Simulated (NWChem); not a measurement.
Species: C$_{2}$H$_{4}$O$_{2}$; SMILES O1COC1

```xyz
8

C      0.9689     0.0000     0.0000
O      0.0000    -1.0241     0.0000
C     -0.9689     0.0000     0.0000
O      0.0000     1.0241     0.0000
H      1.6075     0.0000    -0.9068
H      1.6075     0.0000     0.9068
H     -1.6075     0.0000     0.9068
H     -1.6075     0.0000    -0.9068
```
Atoms are numbered in this order, from 1.

Results from NWChem. Coordinates come from a PBE0/def2-SVP optimisation. Level: PBE0/def2-SVP with SMD (1 M gas to 1 M solution), gas-phase geometry.

Task: Estimate the computed values for solvent 1-propanol. Quantities: solvation free energy (kcal/mol); cavity-dispersion-structure term (kcal/mol).

Result: The solvation free energy (kcal/mol) comes out as -3.8 and the cavity-dispersion-structure term (kcal/mol) is 2.1.
